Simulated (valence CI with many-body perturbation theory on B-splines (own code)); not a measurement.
**Ra47+: one-electron terms**

Level of theory: valence CI with perturbative core correlation (CI+MBPT): five valence electrons over a frozen Dirac-Fock core [Kr], a basis of 7 s, 7 p, 8 d, 6 f, 4 g, 1 h functions for each j, with the one-electron correlation potential Σ1 (screened to all orders), the two-electron term Σ2, the three-electron term Σ3, Breit, model QED; selected single and double excitations, second order for the rest (own B-spline code, finite nucleus).

The last digits are not significant, and no measured levels were compared; by estimate large intervals hold to a few tenths of a per cent, small ones and those within an open d or f shell to about a per cent. The list stops below the first excitations out of the core. Only levels of the ground parity were solved; by the run's estimate the other parity begins above the list, which can be wrong where configurations are misplaced.

These are the spectroscopic orbitals of the CI (the correlating ones are not listed), shaped by the core and the other valence electrons. h is the expectation value of the core's Dirac-Fock operator, without the valence repulsion; Σ1 is computed up to l = 3 at one energy for each symmetry, that of its lowest orbital but kept below the first core excitation, so for empty shells it is not the orbital's own correlation shift; Breit and QED include the response of the core.

```csv
Orbital,h (hartree),Σ1 (cm⁻¹),Breit (cm⁻¹),QED (cm⁻¹),⟨r⟩ (bohr)
5s1/2,-73.603,-12208,10674,8099,0.5546
6s1/2,-48.199,-4920,5681,4384,0.8460
7s1/2,-34.042,-2579,3307,2606,1.202
5p1/2,-71.065,-12540,16343,689,0.5574
6p1/2,-46.816,-5195,8901,386,0.8540
7p1/2,-33.207,-2763,5225,234,1.215
5p3/2,-67.239,-10445,8750,1217,0.5918
6p3/2,-44.766,-4536,4878,686,0.8948
7p3/2,-31.978,-2461,3286,417,1.263
4d3/2,-105.67,-24586,17530,-1411,0.3278
5d3/2,-63.372,-11923,7754,-508,0.5857
6d3/2,-42.648,-5481,4199,-264,0.9030
4d5/2,-103.86,-23328,10870,-497,0.3349
5d5/2,-62.56,-11639,4907,-119,0.5942
6d5/2,-42.204,-5324,2681,-55.4,0.9133
4f5/2,-94.481,-49028,5814,-1332,0.3047
5f5/2,-58.501,-11607,2664,-494,0.5782
4f7/2,-93.956,-41766,1681,-957,0.3077
5f7/2,-58.254,-11092,910,-330,0.5813
5g7/2,-55.226,,-71.7,-235,0.5384
5g9/2,-55.136,,-525,-166,0.5399
```

Among the shells of the start configuration 4d5, Σ1 is largest in size for 4d3/2, where it is 0.11 % of h.

Lowest root of each symmetry, sizes in configuration state functions:

| J | Parity | Roots | Reference | Variational | Second order | Change by selected CI (cm⁻¹) | Change by second order (cm⁻¹) |
| --- | --- | --- | --- | --- | --- | --- | --- |
| 1/2 | even | 4 | 77 | 21710 | 180959 | -10958 | -23 |
| 3/2 | even | 7 | 141 | 25710 | 419317 | -9797 | -68 |
| 5/2 | even | 10 | 183 | 27139 | 547400 | -9630 | -109 |
| 7/2 | even | 7 | 192 | 24867 | 626668 | -9602 | -189 |
| 9/2 | even | 5 | 181 | 24780 | 551255 | -10141 | -200 |
| 11/2 | even | 3 | 150 | 25214 | 401208 | -9778 | -69 |
| 13/2 | even | 1 | 112 | 20030 | 402833 | -9876 | -30 |

Cost: the run behind this took 2.3 min (wall time) on one thread of AMD EPYC 9R45 (Zen 5). The host was shared, so the time is rough.
